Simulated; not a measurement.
Species: Pu+. Configuration: [Rn] 5f6 6d1 (not the ground configuration). All-electron calculation, non-relativistic Kohn-Sham, BLYP, spin-polarised, spherical densities, point nucleus; open shells are filled with parallel spins first (spin-orbit coupling, left out, can overturn this in heavy ions); relativity is left out, which matters for an element this heavy. Program: a radial shooting solver on a logarithmic mesh with Libxc functionals.

Unscreened Slater integrals over Kohn-Sham orbitals (eV). They are taken over the spin-up orbitals.

integral,value
"F0(6d,6d)",8.1726
"F2(6d,6d)",4.2009
"F4(6d,6d)",2.7446
"F0(6d,5f)",10.388
"F2(6d,5f)",3.0575
"F4(6d,5f)",1.5597
"G1(6d,5f)",1.6584
"G3(6d,5f)",1.2341
"G5(6d,5f)",0.92600
"F0(6d,6p)",9.7583
"F2(6d,6p)",4.4981
"G1(6d,6p)",5.0131
"G3(6d,6p)",3.0944
"F0(6d,6s)",10.037
"G2(6d,6s)",3.1552
"F0(5f,5f)",19.951
"F2(5f,5f)",9.8482
"F4(5f,5f)",6.4026
"F6(5f,5f)",4.6902
"F0(5f,6p)",15.011
"F2(5f,6p)",6.3083
"G2(5f,6p)",3.8684
"G4(5f,6p)",2.8822
"F0(5f,6s)",16.424
"G3(5f,6s)",4.1760
"F0(6p,6p)",13.045
"F2(6p,6p)",7.1104
"F0(6p,6s)",13.823
"G1(6p,6s)",9.4449
"F0(6s,6s)",14.797

Derived for the open shells (J is the average intra-shell exchange parameter used in DFT+U). 5f: F4/F2 = 0.650, F6/F2 = 0.476, J = (286 F2 + 195 F4 + 250 F6)/6435 = 0.8139 eV. 6d: Racah B = F2/49 - 5 F4/441 = 0.05462 eV, C = 35 F4/441 = 0.2178 eV, C/B = 3.99, F4/F2 = 0.653, J = (F2 + F4)/14 = 0.4961 eV.

The run behind this took 0.26 s of wall time on one thread (processor not recorded).
